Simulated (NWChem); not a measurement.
System: C3H3FO; SMILES FC1OCC=1

```xyz
8

F     -0.0264    -1.7664     0.0000
C      0.0999    -0.4582     0.0000
C      1.0737     0.4563     0.0000
C     -0.0597     1.4615     0.0000
O     -1.0212     0.3177     0.0000
H      2.1494     0.4855     0.0000
H     -0.2130     2.0564    -0.9037
H     -0.2130     2.0564     0.9037
```
Atoms are numbered in this order, from 1.

Program: NWChem. All runs use the structure optimised with B3LYP/6-31G* (spherical d).

Task: What does the run give for PBE/STO-3G? Quantities: highest occupied level (eV); orbital gap (eV); dipole (D).

Result: 
| Property | Result |
|---|---|
| highest occupied level (eV) | -2.27 |
| orbital gap (eV) | 5.53 |
| dipole (D) | 0.60 |
